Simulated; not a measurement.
Reactions of C2H3ClO (`C=C(O)Cl`).

Isolated molecules relaxed with PBE0-D4/def2-TZVP; ΔE leaves out vibrations. CCSD(T)/CBS adds triple-zeta CCSD(T) − MP2 to the extrapolated MP2 energy (def2 sets, frozen cores). This one scheme is used for every species, atoms too. No spin–orbit coupling; open shells (•) take unrestricted orbitals. Spin–orbit coupling would lower the free atoms: a little for C, Cl, O. def2 core potentials past Kr. For I outer-core shells are correlated without core-valence functions, so the limit isn't a true one: a few kJ/mol of doubt a bond, and 10 to 20 or more in all where bonds break to atoms. Each species was taken in one conformer, which may not be the lowest.

```json
{"reaction": "`C=C(O)Cl` → `O/C=C\\Cl`", "CCSD(T)/CBS(def2) (kcal/mol)": "-2.0"}
{"reaction": "`C=C(O)Cl` → 2 C• + Cl• + 3 H• + O•", "CCSD(T)/CBS(def2) (kcal/mol)": "645.8"}
{"reaction": "`C=C(O)Cl` + H–F → `C=C(O)F` + HCl", "CCSD(T)/CBS(def2) (kcal/mol)": "0.3"}
{"reaction": "`C=C(O)Cl` → `ClC1CO1`", "CCSD(T)/CBS(def2) (kcal/mol)": "?"}
{"reaction": "`C=C(O)Cl` + CH₃SH → `C=C(O)SC` + HCl", "CCSD(T)/CBS(def2) (kcal/mol)": "-7.6"}
{"reaction": "`C=C(O)Cl` + `CCO` → `C=C(Cl)OCC` + H₂O", "CCSD(T)/CBS(def2) (kcal/mol)": "-4.7"}
{"reaction": "`C=C(O)Cl` → `O=CCCl`", "CCSD(T)/CBS(def2) (kcal/mol)": "-5.9"}
{"reaction": "`C=C(O)Cl` + HI → `C=C(Cl)I` + H₂O", "CCSD(T)/CBS(def2) (kcal/mol)": "?"}
{"reaction": "`C=C(O)Cl` → `CC(=O)Cl`", "CCSD(T)/CBS(def2) (kcal/mol)": "?"}
```

Problem. Fill in the missing values. (Estimate.)

Solution. Computed: `C=C(O)Cl` → `ClC1CO1`: +15.0 kcal/mol; `C=C(O)Cl` + HI → `C=C(Cl)I` + H₂O: -3.8 kcal/mol; `C=C(O)Cl` → `CC(=O)Cl`: -21.3 kcal/mol.

Largest T1 diagnostic: 0.014, for `CC(=O)Cl`.

Wall times of runs on species here (2 to 13 atoms): PBE0-D4/def2-TZVP relaxation (15 runs), 0.65 to 36 s each on 2 to 4 threads, plus one NVIDIA H100 GPU for one of the runs; PBE0-D4/def2-TZVP vibrational analysis (13 runs), 0.8 s to 1.9 min each on 2 to 4 threads. They ran on various AMD EPYC, Arm Neoverse and Intel Xeon processors (where recorded). Some hosts and some GPUs were shared, and the program was a development build.
